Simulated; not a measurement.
Polarisability of the americium ion Am3+, [Rn] 5f6, at imaginary frequency. Calculated with a radial shooting solver on a logarithmic mesh with Libxc functionals: scalar-relativistic Kohn-Sham, LB94 model potential, spin-polarised, spherical densities, finite nucleus; open shells are filled with parallel spins first (spin-orbit coupling, left out, can overturn this in heavy ions); Fermi nuclear charge, rms radius 5.9048 fm. Response by self-consistent Sternheimer equations with the Hartree and adiabatic LDA kernel, the relativistic mass of each level held fixed and spin-orbit coupling left out.

w (hartree),alpha1(iw) (bohr^3)
0.00266,8.894
0.0143,8.889
0.0360,8.863
0.0697,8.782
0.118,8.595
0.186,8.250
0.280,7.730
0.413,7.042
0.605,6.167
0.892,5.048
1.35,3.707
2.12,2.346
3.59,1.224
6.94,0.4756
17.5,0.1088

Static values: alpha1 = 8.894 bohr^3 (1.318 angstrom^3; uncoupled 18.96).

Cost: the run behind this took 5 s of wall time on one thread (processor not recorded).
